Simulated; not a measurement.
Reaction (ligand exchange at a B–S bond): `C=CSBO` + `OBF` → `OBOBF` + `C=CS`

Gas-phase electronic energies from the program, PBE0-D4/def2-TZVP geometries. CCSD(T)/CBS adds triple-zeta CCSD(T) − MP2 to the extrapolated MP2 energy (def2 sets, frozen cores). This one scheme is used for every species. Functionals use def2-TZVPP. B3LYP here is the variant with VWN-RPA as its local correlation; programs differ in this. One conformer a species, not always the lowest.

Problem. Is it downhill or uphill in electronic energy at CCSD(T)/CBS, and by how much? (Estimate.)

Solution. The calculation gave: Downhill: ΔE = -40.6 kJ/mol.

Problem. What do these levels give: PBE-D4, r2SCAN-D4, ωB97M-V, B2PLYP, PBE, B3LYP, SCS-MP2/def2-TZVPP, CCSD/def2-TZVPP, MP2/def2-QZVPP, SCS-MP2/def2-QZVPP, HF/CBS(def2), MP2/CBS(def2)? (Estimate.)

Solution. Computed: PBE-D4 -30.3, r2SCAN-D4 -40.0, ωB97M-V -43.4, B2PLYP -44.3, PBE -33.2, B3LYP -48.0, SCS-MP2/def2-TZVPP -42.4, CCSD/def2-TZVPP -45.3, MP2/def2-QZVPP -37.2, SCS-MP2/def2-QZVPP -43.1, HF/CBS(def2) -67.5, MP2/CBS(def2) -36.7 kJ/mol.

Largest T1 diagnostic among the species: 0.014.

In def2-TZVPP, CCSD(T) changes the Hartree–Fock value by +25.0 kJ/mol (the triples alone add +4.9 kJ/mol) and MP2 changes it by +29.0 kJ/mol. The D4 term adds +4.7 kJ/mol with B3LYP and +2.6 kJ/mol with PBE0; it sums over pairs of atoms, weighted by their polarisabilities, and B3LYP, whose exchange is more repulsive, gets the larger term.

Wall-clock times of runs on species here (5 to 10 atoms): PBE0-D4/def2-TZVPP single point (4 runs), 0.75 to 2.6 s each; B97M-V/def2-TZVPP single point (3 runs), 1.8 to 8.5 s each; PBE0-D4/def2-TZVP relaxation (4 runs), 4.5 to 32 s each; CCSD(T)/def2-QZVPP single point (2 runs), 80 s to 5.6 min each. They ran on 2 to 4 threads of various Arm Neoverse and Intel Xeon processors (where recorded). Some hosts were shared, and the program was a development build.
